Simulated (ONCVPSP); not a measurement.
## Pu (Z = 94) ONCV: all-electron and pseudo phase curves

```
Element                 : Pu (Z = 94)
Generator               : ONCVPSP 4.0.1
Type                    : optimised norm-conserving Vanderbilt (ONCV)
Functional              : PBEsol
Relativity              : fully relativistic
Frozen core             : [Xe] 4f14 5d10
Valence charge          : 16
Reference configuration : 5f6 6s2 6p6 7s1 (charge +1)
Partial waves           : 6s+7s: rc 2.40 bohr, ncon 4, nbas 8, qcut 6 1/bohr, 2 projectors; 6p: rc 1.70 bohr, ncon 5, nbas 9, qcut 5.2 1/bohr, 2 projectors, debl 0.6 Ha; d scattering state at 0.02 Ha: rc 2.40 bohr, ncon 4, nbas 7, qcut 3.5 1/bohr, 3 projectors, debl 3.5 Ha; 5f: rc 1.35 bohr, ncon 4, nbas 9, qcut 11.7 1/bohr, 2 projectors, debl 2.8 Ha
Local potential         : polynomial inside 1.30 bohr (lpopt 3, dvloc0 4 Ha)
Core correction         : none
```

Open shells are filled in proportion to 2j + 1.

In the p channel the program set the typed energies aside and used -0.965, 0.250 Ha (j = l + 1/2; the other j can differ). In the d channel the program set the typed energies aside and used 0.050, 3.550, 7.050 Ha (j = l + 1/2; the other j can differ).

The phase is arctan(r·R′/R) of the radial function R(r), unwrapped; energies in Ha, scanned from -4 to 5 Ha. A pole is an energy at which the radial function vanishes at the test radius. The pseudo phase is shifted by a multiple of π to meet the all-electron one at the reference energy, and phase errors are pseudo minus all-electron; the curves can meet again beyond the range given. Levels narrower than the energy grid can be missing from the lists of poles.

```json
{"channel": "s", "radius (bohr)": "2.44", "reference energy (Ha)": "-0.33", "poles, all-electron": "-1.87, 2.73", "poles, pseudo": "-1.87, 2.10, 2.85", "unbroken range about the reference energy with phases within 0.05 rad": "below 2.1", "phase error 1 Ha above the reference energy (rad)": "-0.002"}
{"channel": "p3/2", "radius (bohr)": "1.72", "reference energy (Ha)": "-0.97", "poles, all-electron": "1.97", "poles, pseudo": "1.93, 4.23", "unbroken range about the reference energy with phases within 0.05 rad": "below 3.1", "phase error 1 Ha above the reference energy (rad)": "-0.000"}
{"channel": "p1/2", "radius (bohr)": "1.72", "reference energy (Ha)": "-1.33", "poles, all-electron": "0.68", "poles, pseudo": "0.68", "unbroken range about the reference energy with phases within 0.05 rad": "below 3.9", "phase error 1 Ha above the reference energy (rad)": "-0.000"}
{"channel": "d5/2", "radius (bohr)": "2.44", "reference energy (Ha)": "0.05", "poles, all-electron": "-3.95, 1.01", "poles, pseudo": "1.01", "unbroken range about the reference energy with phases within 0.05 rad": "above -3.9", "phase error 1 Ha above the reference energy (rad)": "-0.000"}
{"channel": "d3/2", "radius (bohr)": "2.44", "reference energy (Ha)": "0.05", "poles, all-electron": "0.88", "poles, pseudo": "0.88", "unbroken range about the reference energy with phases within 0.05 rad": "the whole range", "phase error 1 Ha above the reference energy (rad)": "-0.000"}
{"channel": "f7/2", "radius (bohr)": "1.37", "reference energy (Ha)": "-0.28", "poles, all-electron": "1.68", "poles, pseudo": "1.68", "unbroken range about the reference energy with phases within 0.05 rad": "the whole range", "phase error 1 Ha above the reference energy (rad)": "+0.000"}
{"channel": "f5/2", "radius (bohr)": "1.37", "reference energy (Ha)": "-0.32", "poles, all-electron": "1.56", "poles, pseudo": "1.56", "unbroken range about the reference energy with phases within 0.05 rad": "the whole range", "phase error 1 Ha above the reference energy (rad)": "+0.000"}
```

Note: no bound ghost flagged; GHOST(+) flagged for s at 59.5 eV, p3/2 at 106.6 eV.

Phases in the s channel:

```json
{"E (Ha)": "-3.98", "all-electron": "1.358", "pseudo": "1.358"}
{"E (Ha)": "-3.74", "all-electron": "1.343", "pseudo": "1.343"}
{"E (Ha)": "-3.50", "all-electron": "1.326", "pseudo": "1.326"}
{"E (Ha)": "-3.26", "all-electron": "1.302", "pseudo": "1.302"}
{"E (Ha)": "-3.02", "all-electron": "1.268", "pseudo": "1.268"}
{"E (Ha)": "-2.78", "all-electron": "1.213", "pseudo": "1.213"}
{"E (Ha)": "-2.54", "all-electron": "1.094", "pseudo": "1.094"}
{"E (Ha)": "-2.30", "all-electron": "0.585", "pseudo": "0.584"}
{"E (Ha)": "-2.06", "all-electron": "-1.264", "pseudo": "-1.264"}
{"E (Ha)": "-1.82", "all-electron": "-1.610", "pseudo": "-1.610"}
{"E (Ha)": "-1.58", "all-electron": "-1.723", "pseudo": "-1.723"}
{"E (Ha)": "-1.34", "all-electron": "-1.796", "pseudo": "-1.797"}
{"E (Ha)": "-1.10", "all-electron": "-1.866", "pseudo": "-1.866"}
{"E (Ha)": "-0.86", "all-electron": "-1.948", "pseudo": "-1.948"}
{"E (Ha)": "-0.62", "all-electron": "-2.064", "pseudo": "-2.064"}
{"E (Ha)": "-0.38", "all-electron": "-2.253", "pseudo": "-2.253"}
{"E (Ha)": "-0.14", "all-electron": "-2.606", "pseudo": "-2.606"}
{"E (Ha)": "0.10", "all-electron": "-3.224", "pseudo": "-3.224"}
{"E (Ha)": "0.34", "all-electron": "-3.829", "pseudo": "-3.830"}
{"E (Ha)": "0.58", "all-electron": "-4.168", "pseudo": "-4.170"}
{"E (Ha)": "0.82", "all-electron": "-4.348", "pseudo": "-4.350"}
{"E (Ha)": "1.06", "all-electron": "-4.454", "pseudo": "-4.457"}
{"E (Ha)": "1.30", "all-electron": "-4.524", "pseudo": "-4.528"}
{"E (Ha)": "1.54", "all-electron": "-4.575", "pseudo": "-4.580"}
{"E (Ha)": "1.78", "all-electron": "-4.613", "pseudo": "-4.623"}
{"E (Ha)": "2.02", "all-electron": "-4.644", "pseudo": "-4.672"}
{"E (Ha)": "2.26", "all-electron": "-4.670", "pseudo": "-7.753"}
{"E (Ha)": "2.50", "all-electron": "-4.693", "pseudo": "-7.817"}
{"E (Ha)": "2.74", "all-electron": "-4.714", "pseudo": "-7.844"}
{"E (Ha)": "2.98", "all-electron": "-4.734", "pseudo": "-7.866"}
{"E (Ha)": "3.22", "all-electron": "-4.753", "pseudo": "-7.886"}
{"E (Ha)": "3.46", "all-electron": "-4.774", "pseudo": "-7.907"}
{"E (Ha)": "3.70", "all-electron": "-4.796", "pseudo": "-7.929"}
{"E (Ha)": "3.94", "all-electron": "-4.822", "pseudo": "-7.954"}
{"E (Ha)": "4.18", "all-electron": "-4.852", "pseudo": "-7.984"}
{"E (Ha)": "4.42", "all-electron": "-4.892", "pseudo": "-8.022"}
{"E (Ha)": "4.66", "all-electron": "-4.947", "pseudo": "-8.074"}
{"E (Ha)": "4.90", "all-electron": "-5.032", "pseudo": "-8.156"}
```

The phases are scanned on a grid, which can step over a narrow ghost, so a range of agreement may be shorter than given.

Run time: the ONCVPSP run behind this took 13 s of wall time on one thread (processor not recorded).
